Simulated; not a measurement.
A set of 12 reactions (redistribution), with CCSD(T)/CBS values in kJ/mol:

```json
{"reaction": "`[Cl][GaH][GeH3]` + `C=CCOB(O)O` → `C=C[CH2][GaH][Cl]` + `OB(O)[O][GeH3]`", "ΔE": "-76.1"}
{"reaction": "`[F][Ti]([F])([F])[Br]` + `[OH][Ti]([OH])([OH])[Br]` → `[F][Ti]([F])([Br])[Br]` + `[OH][Ti]([OH])([OH])[F]`", "ΔE": "5.6"}
{"reaction": "`[OH][Al]([F])[F]` + `CC[SiH2][SiH3]` → `C[CH2][Al]([OH])[F]` + `F[SiH2][SiH3]`", "ΔE": "55.6"}
{"reaction": "`NB(F)[O][GeH3]` + `[CH3][AlH][SiH2]C` → `[CH3][AlH][GeH3]` + `C[SiH2]OB(N)F`", "ΔE": "-104.0"}
{"reaction": "`BN(C)[SiH2]N` + `C[SiH2][SiH](F)[SiH3]` → `N[SiH2][SiH](F)[SiH3]` + `BN(C)[SiH2]C`", "ΔE": "15.0"}
{"reaction": "`[BH2][AlH][OH]` + `C[BH][SbH2]` → `[BH2][AlH][SbH2]` + `CBO`", "ΔE": "-64.1"}
{"reaction": "`C[O][Al]([OH])[SH]` + `F[CH2][GeH3]` → `C[O][Al]([OH])[F]` + `S[CH2][GeH3]`", "ΔE": "-131.6"}
{"reaction": "`C[SiH](N)Br` + `FC[NH][SnH3]` → `N[SiH](Br)CF` + `C[NH][SnH3]`", "ΔE": "85.2"}
{"reaction": "`[OH][GeH2][SiH](O)O` + `CN[SiH2]Cl` → `[OH][GeH2][SiH](O)Cl` + `CN[SiH2]O`", "ΔE": "7.5"}
{"reaction": "`N[Si](F)(F)Cl` + `O[SiH](O)O[SiH](O)Cl` → `O[SiH](Cl)O[Si](F)(F)Cl` + `N[SiH](O)O`", "ΔE": "17.0"}
{"reaction": "`F[CH]([SiH3])[GaH2]` + `ClB1NCO1` → `F[CH]([GaH2])[SiH2]Cl` + `B1NCO1`", "ΔE": "-18.0"}
{"reaction": "`[NH2][Ti]([NH2])([OH])[OH]` + `B[SiH](O)F` → `[NH2][Ti]([OH])([OH])[OH]` + `B[SiH](N)F`", "ΔE": "-17.9"}
```

Program: an electronic-structure code. Geometries: PBE0-D4/def2-TZVP. ΔE: electronic, gas phase. CCSD(T)/CBS adds triple-zeta CCSD(T) − MP2 to the extrapolated MP2 energy (def2 sets, frozen cores). This one scheme is used for every species. Functionals use def2-TZVPP. B3LYP here is the variant with VWN-RPA as its local correlation; programs differ in this. Elements past krypton have def2 core potentials. For Br, Ga, Ge, Sb, Sn, Ti outer-core shells are correlated without core-valence functions, which leaves a few kJ/mol of doubt a bond. Scalar relativity is left out up to krypton. Each species was taken in one conformer, which may not be the lowest.

**Question.** Give the mean, mean absolute and largest difference (level minus CCSD(T)/CBS, kJ/mol) for: PBE-D4, r2SCAN-D4, B3LYP-D4, ωB97X-V, ωB97M-V, B2PLYP, B3LYP, HF/def2-TZVPP, MP2/def2-TZVPP, CCSD/def2-TZVPP, CCSD(T)/def2-TZVPP, MP2/def2-QZVPP, SCS-MP2/def2-QZVPP, HF/CBS(def2). (Estimate.)

**Answer.** The program gave:
| level | mean | mean absolute | largest |
| --- | --- | --- | --- |
| PBE-D4 | 2.1 | 7.3 | 19.7 |
| r2SCAN-D4 | 1.3 | 4.5 | 13.8 |
| B3LYP-D4 | 0.8 | 3.8 | 12.0 |
| ωB97X-V | 2.2 | 4.5 | 13.4 |
| ωB97M-V | 1.0 | 3.9 | 10.6 |
| B2PLYP | 0.4 | 2.6 | -6.1 |
| B3LYP | 0.9 | 5.3 | 15.8 |
| HF/def2-TZVPP | 1.2 | 3.9 | 12.7 |
| MP2/def2-TZVPP | -0.3 | 3.7 | -14.8 |
| CCSD/def2-TZVPP | 1.6 | 1.9 | 5.2 |
| CCSD(T)/def2-TZVPP | 1.7 | 2.2 | 6.6 |
| MP2/def2-QZVPP | -1.4 | 3.4 | -14.3 |
| SCS-MP2/def2-QZVPP | -0.9 | 2.1 | -10.2 |
| HF/CBS(def2) | 0.7 | 3.6 | -9.8 |

The largest T1 diagnostic in the set is 0.024, for `[NH2][Ti]([NH2])([OH])[OH]` (customary mark 0.02).

CCSD(T)/CBS is a level of theory with its own doubt, and the functionals carry their triple-zeta basis error, so these figures describe this set and don't rank the functionals.

Wall times of runs on species here (5 to 15 atoms): PBE-D4/def2-TZVPP single point (48 runs), 1 to 4.6 s each on 2 to 8 threads, plus one NVIDIA H100 GPU for 5 of the runs; B3LYP-D4/def2-TZVPP single point (48 runs), 1.5 to 9.5 s each on 2 to 8 threads, plus one NVIDIA H100 GPU for 5 of the runs; wB97X-V/def2-TZVPP single point (48 runs), 2.6 to 51 s each on 2 to 8 threads, plus one NVIDIA H100 GPU for 5 of the runs; MP2/def2-QZVPP single point (45 runs), 3.6 to 42 s each on 2 to 8 threads, plus one NVIDIA H100 GPU for 6 of the runs; PBE0-D4/def2-TZVP relaxation (48 runs), 8.5 s to 2.8 min each on 2 to 8 threads, plus one NVIDIA H100 GPU for 6 of the runs; PBE0-D4/def2-TZVP vibrational analysis (35 runs), 28 s to 4.1 min each on 2 to 8 threads. They ran on various AMD EPYC, Arm Neoverse and Intel Xeon processors (where recorded). Some hosts and some GPUs were shared with other jobs. The program was a development build.
